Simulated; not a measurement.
The structure below was handed to an optimiser as a first guess. [Al(OH)4]− (intended: SMILES [OH][Al-]([OH])([OH])[OH]), torsions set: O2-Al1-O4-H5 = 120 deg, O2-Al1-O6-H7 = -60 deg.

```xyz
9

Al    -0.0609    -0.0911    -0.0080
O      1.5327    -0.5012    -0.6074
H      1.7091    -0.5072    -1.5380
O      0.0991     0.0880     1.7221
H     -0.1204     0.9284     2.0987
O     -0.5855     1.3639    -0.8276
H     -0.0610     2.1480    -0.7291
O     -1.2660    -1.3210    -0.3185
H     -1.2472    -2.1078     0.2078
```
Charge -1, spin multiplicity 1.

Does this structure survive relaxation with PBE0/def2-TZVPD, restricted, and what comes out?

After 13 energy evaluations the energy has fallen by 17.27 kJ/mol and the intended bonds are there. The end point (S4): minimum. The set torsions now read 96, 22°.

Final geometry:
```xyz
9

Al     0.0000     0.0000     0.0000
O      1.5543    -0.0862    -0.8462
H      1.7485    -0.9745    -1.1446
O      0.0403    -0.0984     1.7686
H      0.0306     0.7686     2.1737
O     -0.6699     1.5955    -0.3803
H     -0.2902     1.9599    -1.1797
O     -0.9245    -1.4110    -0.5419
H     -1.4893    -1.7539     0.1504
```

Bonds are judged by distance (1.2 times the sum of covalent radii, 1.32 for bridging hydrogen, 1.5 where pieces are held stiffly; atoms across a flat four-ring of two O, N, S or halogen bridges, and doubly bridged s-block atoms, are not joined).
